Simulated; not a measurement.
Reaction (redistribution): `CS[Si]O[SiH3]` + `C[SiH](O)[SiH3]` → `C[Si]SC` + `O[SiH]([SiH3])O[SiH3]`

Program: an electronic-structure code. Geometries: PBE0-D4/def2-TZVP. ΔE: electronic, gas phase. CCSD(T)/CBS adds triple-zeta CCSD(T) − MP2 to the extrapolated MP2 energy (def2 sets, frozen cores). This one scheme is used for every species. DFT in def2-TZVPP. B3LYP here is the variant with VWN-RPA as its local correlation; programs differ in this. Each species was taken in one conformer, which may not be the lowest.

Problem. Is it downhill or uphill in electronic energy at CCSD(T)/CBS, and by how much? (An estimate is asked.)

Solution. Computed: Uphill: ΔE = +13.0 kJ/mol.

Problem. What do these levels give: PBE-D4, B3LYP-D4, ωB97X-V, PBE0, B3LYP, HF/def2-TZVPP, SCS-MP2/def2-TZVPP, CCSD(T)/def2-TZVPP, MP2/def2-QZVPP, SCS-MP2/def2-QZVPP, HF/CBS(def2), MP2/CBS(def2)? (An estimate is asked.)

Solution. The program gave: PBE-D4 16.8, B3LYP-D4 17.7, ωB97X-V 16.4, PBE0 14.7, B3LYP 18.3, HF/def2-TZVPP 12.4, SCS-MP2/def2-TZVPP 15.9, CCSD(T)/def2-TZVPP 15.3, MP2/def2-QZVPP 14.2, SCS-MP2/def2-QZVPP 14.3, HF/CBS(def2) 11.5, MP2/CBS(def2) 13.5 kJ/mol.

Largest T1 diagnostic among the species: 0.014.

Wall times of runs on species here: PBE0-D4/def2-TZVP vibrational analysis (3 runs), 2.1 to 2.4 min each. They ran on 2 to 4 threads of Intel Xeon Platinum 8488C (where recorded), plus one NVIDIA H100 GPU for one of the runs. Some shared hosts and GPUs; development build.
